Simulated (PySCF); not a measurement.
The 25-electron isoelectronic series, spin-free X2C

All values are computed (PySCF 2.14, energy differences of UHF-based or UKS calculations, no spin-orbit coupling). Each ion has its own even-tempered basis scaled to its charge (17s13p7d4f3g for the first); frozen: [Ne]. Ionisation energies in eV.

```csv
ion,configuration,UHF,LDA,PBE,PBE0,r2SCAN,MP2 (outer shells),"NIST (with spin-orbit, Breit and QED)"
Hg⁵⁵⁺,[Ar] 3d7 (4F),5521.3,5520.1,5521.5,5522.0,5523.8,5522.5,5490 ± 5 (t)
Tl⁵⁶⁺,[Ar] 3d7 (4F),5709.0,5707.6,5709.1,5709.6,5711.5,5710.1,5674 ± 5 (t)
Pb⁵⁷⁺,[Ar] 3d7 (4F),5899.7,5898.3,5899.8,5900.3,5902.2,5900.9,5862 ± 6 (t)
Bi⁵⁸⁺,[Ar] 3d7 (4F),6093.7,6092.2,6093.7,6094.3,6096.2,6094.9,6054 ± 6 (t)
Po⁵⁹⁺,[Ar] 3d7 (4F),6290.8,6289.2,6290.8,6291.4,6293.3,6292.0,6248 ± 7 (t)
At⁶⁰⁺,[Ar] 3d7 (4F),6491.2,6489.5,6491.1,6491.7,6493.7,6492.3,6445 ± 10 (t)
Rn⁶¹⁺,[Ar] 3d7 (4F),6694.6,6692.9,6694.6,6695.1,6697.2,6695.8,6646 ± 12 (t)
Fr⁶²⁺,[Ar] 3d7 (4F),6901.4,6899.5,6901.3,6901.9,6903.9,6902.6,6849 ± 15 (t)
Ra⁶³⁺,[Ar] 3d7 (4F),7111.3,7109.3,7111.1,7111.7,7113.8,7112.4,7056 ± 19 (t)
Ac⁶⁴⁺,[Ar] 3d7 (4F),7324.4,7322.4,7324.3,7324.9,7327.0,7325.6,7265 ± 24 (t)
```

Each ion has its own basis, so a series isn't perfectly smooth.

NIST values marked (s) are semi-empirical, (t) theoretical. Open shells are high-spin determinants of the terms that Hund's rules give; for the heavier ions, far from LS coupling, these are not the ground levels.

Spin-orbit coupling of the open shells is absent from the calculated values and included in NIST's; it grows fast with Z.
